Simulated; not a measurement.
# Which is lower?

The two ends of one reaction step of CH7AlSSi, closed shell (PBE0-D4/def2-TZVP).

A:

Al1  (-1.001, -0.573, -1.370)
Si2  (0.320, -0.345, 1.876)
S3  (-2.398, -2.005, -1.558)
H4  (-0.567, -0.888, 0.788)
C5  (0.279, 0.871, -1.556)
H6  (1.730, -0.524, 1.456)
H7  (0.027, -1.108, 3.111)
H8  (0.012, 1.094, 2.048)
H9  (0.031, 1.704, -0.894)
H10  (0.278, 1.241, -2.584)
H11  (1.290, 0.533, -1.316)
(Å)

B:

| atom | x (Å) | y (Å) | z (Å) |
| --- | --- | --- | --- |
| Al1 | -0.3150 | -0.1852 | -0.4178 |
| Si2 | 0.4559 | -0.2164 | 1.9105 |
| S3 | -1.8587 | -1.6269 | -1.0004 |
| H4 | -1.9524 | -2.1761 | 0.2220 |
| C5 | 0.3373 | 1.0253 | -1.7966 |
| H6 | 1.9194 | -0.4934 | 1.9962 |
| H7 | -0.2446 | -1.2587 | 2.7142 |
| H8 | 0.2234 | 1.0966 | 2.5799 |
| H9 | 0.1535 | 2.0680 | -1.5180 |
| H10 | -0.1379 | 0.8455 | -2.7637 |
| H11 | 1.4193 | 0.9212 | -1.9262 |

Program: an electronic-structure code. Basis: def2-TZVPP. Cores are frozen in the correlated methods. B3LYP uses VWN-RPA correlation.

Which structure is lower at CCSD(T), and by how much? (An estimate is asked for; the value comes from the calculation.)

By the calculation: B, by 21.86 kcal/mol (electronic energy, against the other). By their contacts, A is a complex of CH₃AlS ([CH3][Al][S]) + SiH₄ and B is CH₇AlSSi ([CH3][Al]([SiH3])[SH]).

All methods give the same order:

```
      method  E(B) − E(A) (kcal/mol)
       SPW92                  -23.90
      PBE-D4                  -21.63
     BLYP-D4                  -17.13
   r2SCAN-D4                  -21.65
      B97M-V                  -20.90
     PBE0-D4                  -23.72
    B3LYP-D4                  -19.47
  r2SCAN0-D4                  -23.02
    BHLYP-D4                  -21.50
CAM-B3LYP-D4                  -21.65
     wB97X-V                  -24.32
     wB97M-V                  -20.97
      B2PLYP                  -19.97
    PBE-QIDH                  -23.75
  RPA on PBE                  -21.28
          HF                  -22.02
         MP2                  -20.10
        CCSD                  -22.74
     CCSD(T)                  -21.86
```

T1 diagnostic: at most 0.015.

Labels in which every atom is bracketed show which atoms are joined, not bond orders.

For scale, one of the runs: CCSD(T)/def2-TZVPP, 255 basis functions, launched by `dft run in.yaml --threads 4 --pin off --events-out ev --progress --plain --max-ram 9574MiB`. The run took 90 s on 4 CPU threads of an Arm Neoverse V1 (shared host), with 5 GiB of host memory at its peak.
